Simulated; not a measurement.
Results of a calculation; reference values are marked as such.
All-electron atom: Db V in [Rn] 5f14 6d1.

Level of theory: Dirac Kohn-Sham, PW91, spin-unpolarised, spherical densities, finite nucleus; open shells are shared between the two j in proportion to 2j + 1; Fermi nuclear charge, rms radius 5.96 fm (estimated from 0.836 A^(1/3) + 0.57 fm) (a radial shooting solver on a logarithmic mesh with Libxc functionals).

Energy parts (eV):
total: -1080810.54
kinetic: 1445548.16
electron-nucleus: -2899412.39
Hartree: 389894.62
exchange-correlation: -16840.92

Orbitals (lengths in bohr, moments of r in powers of bohr):
orbital,occ.,eigenvalue (eV),<1/r>
1s1/2,2,-161125.4,159.1
2s1/2,2,-31777.93,41.68
2p1/2,2,-30858.90,41.91
2p3/2,4,-23285.83,26.61
3s1/2,2,-8377.753,14.85
3p1/2,2,-7939.592,14.82
3p3/2,4,-6135.858,10.75
3d3/2,4,-5448.264,10.65
3d5/2,6,-5116.279,9.961
4s1/2,2,-2325.073,6.358
4p1/2,2,-2116.216,6.263
4p3/2,4,-1615.981,4.873
4d3/2,4,-1288.378,4.703
4d5/2,6,-1202.457,4.459
4f5/2,6,-770.9791,4.233
4f7/2,8,-746.4428,4.142
5s1/2,2,-586.9486,2.911
5p1/2,2,-497.5392,2.803
5p3/2,4,-362.2884,2.264
5d3/2,4,-231.7360,2.049
5d5/2,6,-212.0319,1.948
5f5/2,6,-64.6169,1.491
5f7/2,8,-61.2561,1.449
6s1/2,2,-122.7892,1.233
6p1/2,2,-94.1814,1.116
6p3/2,4,-70.7984,0.8926
6d3/2,0.4,-39.2423,0.6622
6d5/2,0.6,-37.3570,0.6287
6f5/2,0,-16.9624,0.3356
6f7/2,0,-16.8335,0.3331
7s1/2,0,-37.8154,0.5070
7p1/2,0,-30.7232,0.4456
7p3/2,0,-26.5487,0.3877
7d3/2,0,-17.8717,0.3158

The highest occupied level is 6d5/2 at -37.357 eV. The configuration is held as typed, so some empty levels lie below it. The density falls to 0.001 e/bohr^3 at r = 3.28 bohr. Summed over all electrons, <r^2> = 44.53 bohr^2, which gives a Langevin (diamagnetic) susceptibility term of -35.3 x 10^-6 cm^3/mol.

The calculation behind this took 0.31 s of wall time on one thread (processor not recorded).
